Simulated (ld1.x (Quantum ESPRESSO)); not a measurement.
## An all-electron radial function and its pseudo partner (curium)

Columns: radius, all-electron u(r) and pseudo u(r) of the 6s shell (level -56.05 eV) of curium in the configuration [Xe] 4f14 5d10 5f7 6s2 6p6 6d1 7s2 7p0; PBE, scalar-relativistic, RRKJ scheme, ld1.x (Quantum ESPRESSO) 7.5.

| r (bohr) | all-electron | pseudo |
| --- | --- | --- |
| 0.159 | -0.0602 | -0.0582 |
| 0.318 | -0.0889 | -0.1292 |
| 0.477 | 0.5750 | -0.2287 |
| 0.636 | 0.3043 | -0.3759 |
| 0.795 | -0.3085 | -0.5845 |
| 0.954 | -0.7804 | -0.8281 |
| 1.113 | -1.0082 | -1.0093 |
| 1.272 | -1.0452 | -1.0452 |
| 1.431 | -0.9694 | -0.9694 |
| 1.590 | -0.8413 | -0.8413 |
| 1.749 | -0.6991 | -0.6991 |
| 1.908 | -0.5638 | -0.5638 |
| 2.067 | -0.4451 | -0.4451 |
| 2.226 | -0.3459 | -0.3459 |
| 2.385 | -0.2657 | -0.2657 |
| 2.544 | -0.2022 | -0.2022 |
| 2.703 | -0.1529 | -0.1529 |
| 2.862 | -0.1149 | -0.1149 |
| 3.021 | -0.0860 | -0.0860 |
| 3.180 | -0.0642 | -0.0642 |
| 3.339 | -0.0477 | -0.0477 |
| 3.498 | -0.0354 | -0.0354 |
| 3.657 | -0.0262 | -0.0262 |
| 3.816 | -0.0194 | -0.0194 |
| 3.975 | -0.0143 | -0.0143 |
| 4.134 | -0.0105 | -0.0105 |

**Question.** How many radial nodes do the two functions have?

**Answer.** The all-electron 6s function has n − l − 1 = 5 (the table is too coarse to show those close to the nucleus); the pseudo-wave has 0, since the states of the same l below it are removed with the core.

**Question.** At about which radius was the pseudo-wave matched?

**Answer.** 1.24 bohr, where the columns begin to agree (steps of 0.16 bohr).

**Question.** Where does each function peak?

**Answer.** Outermost all-electron maximum near 1.27 bohr, pseudo maximum near 1.27 bohr (to the table’s step).

**Question.** Is the pseudo-wave norm-conserving?

**Answer.** Yes: the RRKJ scheme keeps the norm inside the radius equal to the all-electron one, which fixes the energy derivative of the logarithmic derivative at the level.

Time and hardware: the calculation behind this took 2.8 s of wall time on one thread (processor not recorded).
